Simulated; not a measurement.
The numbers below are computed, except where a source is named.
Cf55+, configuration [Kr] 4d7.

Level of theory: scalar-relativistic Kohn-Sham, r2SCAN, spin-polarised, spherical densities, finite nucleus; open shells are filled with parallel spins first (spin-orbit coupling, left out, can overturn this in heavy ions); meta-GGA in the generalised Kohn-Sham scheme; Fermi nuclear charge, rms radius 5.84 fm (estimated from 0.836 A^(1/3) + 0.57 fm) (a radial shooting solver on a logarithmic mesh with Libxc functionals).

Energy parts (eV):
part                       energy
total                  -834338.58
kinetic                1020935.27
electron-nucleus      -2007851.64
Hartree                 163689.37
exchange-correlation    -11111.57

Orbitals (lengths in bohr, moments of r in powers of bohr; r(max) is where P^2 peaks; r(90%) holds 90 % of the orbital's charge):
orbital  occ.  eigenvalue (eV)  <1/r>    r(max)  r(90%)
1s up       1        -138557.3  138.0  0.007210  0.0231
1s down     1        -138557.3  138.0  0.007210  0.0231
2s up       1        -28958.04  32.61   0.04368  0.0815
2s down     1        -28951.03  32.62   0.04368  0.0815
2p up       3        -24040.53  26.22   0.03806  0.0809
2p down     3        -24034.47  26.22   0.03805  0.0809
3s up       1        -9572.866  12.07    0.1237   0.195
3s down     1        -9571.261  12.07    0.1237   0.195
3p up       3        -8213.632  10.30    0.1278   0.207
3p down     3        -8211.563  10.30    0.1278   0.206
3d up       5        -7170.016  9.465    0.1047   0.194
3d down     5        -7165.052  9.462    0.1048   0.194
4s up       1        -4338.675  5.683    0.2651   0.383
4s down     1        -4323.837  5.680    0.2651   0.383
4p up       3        -3849.310  5.028    0.2818   0.409
4p down     3        -3834.869  5.022    0.2818   0.409
4d up       5        -3432.372  4.649    0.2778   0.416
4d down     2        -3417.674  4.646    0.2779   0.416

The highest occupied level is 4d down at -3417.7 eV. The density falls to 0.001 e/bohr^3 at r = 0.81 bohr. Summed over all electrons, <r^2> = 1.760 bohr^2, which gives a Langevin (diamagnetic) susceptibility term of -1.39 x 10^-6 cm^3/mol. The spin density at the nucleus is -82.1 e/bohr^3 (1s -10.4, 2s -246.7, 3s 124.5, 4s 50.6). The electron density at the nucleus is 1.148e+07 e/bohr^3 (large components only). Spin moment in Bohr magnetons: 3.

The calculation behind this took 0.16 s on one thread (processor not recorded).
